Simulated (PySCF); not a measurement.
H₂AlFO₂, singlet, geometry from GFN2-xTB (such geometries of metal compounds can be far from the true shape); PBE0/6-31G, TDA run with PySCF.

A correct input:

Input for PySCF:
```python
from pyscf import gto, scf, dft, tdscf

mol = gto.M(
    atom='''
Al    0.00119955    0.00151916   -0.00023626
F    -1.28095269   -1.03138307   -0.08172451
O    -0.13699250    1.39552673   -0.85997767
H     0.32417745    2.19451172   -1.07231224
O     1.33034136   -0.37737635    0.90371988
H     1.64201168   -1.07701625    1.46096657
''',
    basis='6-31g',
    verbose=4,
)

mf = dft.RKS(mol)
mf.xc = 'pbe0'
mf.kernel()
td = mf.TDA()
td.nstates = 5
td.kernel()
td.analyze()
```

It converges to -493.61134 Eh.

Edit:
```diff
 td.nstates = 5
+td.max_cycle = 1
 td.kernel()
```

Question: Predict the outcome of the edited job.

Answer: td.max_cycle is too small. The run doesn't converge: `TD-SCF states [0, 1, 2, 3, 4] not converged.`.

Edit:
```diff
 td = mf.TDA()
-td.nstates = 5
+td.nstate = 5
 td.kernel()
```

Question: Predict the outcome of the edited job.

Answer: td.nstate is no attribute, so the default of three states ran. The run ends without an error and gives excitation energies of 6.88, 7.08, 7.50 eV, where the correct input gives 6.88, 7.08, 7.50, 7.53, 8.35 eV.

Edit:
```diff
 td.nstates = 5
+td.analyze()
 td.kernel()
-td.analyze()
```

Question: Predict the outcome of the edited job.

Answer: td.analyze() was called ahead of td.kernel(). The run stops with an error: `TypeError: unsupported operand type(s) for *: 'NoneType' and 'float'`.
